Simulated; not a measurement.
CBrF2, charge +1, singlet, geometry from GFN2-xTB (a state made from the parent by changing its charge); the program with SC-NEVPT2/STO-3G, CASSCF(4,3).

Input for the program:
Input:
```yaml
crystal:
  periodic: [false, false, false]
  atoms:
    - {symbol: F, position_ang: [-1.57480410, -0.98439078, 0.06968388]}
    - {symbol: C, position_ang: [-0.84956305, 0.04229570, 0.00676970]}
    - {symbol: F, position_ang: [-1.47076806, 1.13196515, -0.09687735]}
    - {symbol: Br, position_ang: [0.92878651, -0.04519839, 0.00583209]}
basis:
  gaussian:
    orbitals: STO-3G
total_charge: 1
magnetization: {spin_polarized: false}
correlation: {method: sc_nevpt2, electrons: all, active_space: {window: {electrons: 4, orbitals: 3}}}
```

What the program printed (banner, timings and long lists left out):

```
Functional definition: HF
397 factors; integrals over basis functions are off by at most 3.1e-5 eV
mean field evaluation 1: about -75583.9317 eV, gradient 4.2e1 eV
mean field evaluation 2: about -75584.0316 eV, gradient 4.2e1 eV
mean field evaluation 4: about -75589.6563 eV, gradient 1.5e0 eV
mean field evaluation 8: about -75589.6673 eV, gradient 1.6e-3 eV
mean field -75589.66732286 eV, -2777.8690375983 hartree, gradient 3.0e-6 eV, S^2 0.000000; 0 other end points of the search recorded, 0 dependent functions left out
reference -75589.66732286 eV, -2777.8690375983 hartree; 29, 29 occupied and 4, 4 virtual orbitals, 397 factors
state -75590.13633763 eV, -2777.8862735734 hartree
state -75590.13633763 eV, -2777.8862735734 hartree; corrected -75593.42842085 eV, -2778.0072554001 hartree
Total energy: -75593.42842085 eV, -2778.0072554001 hartree
```
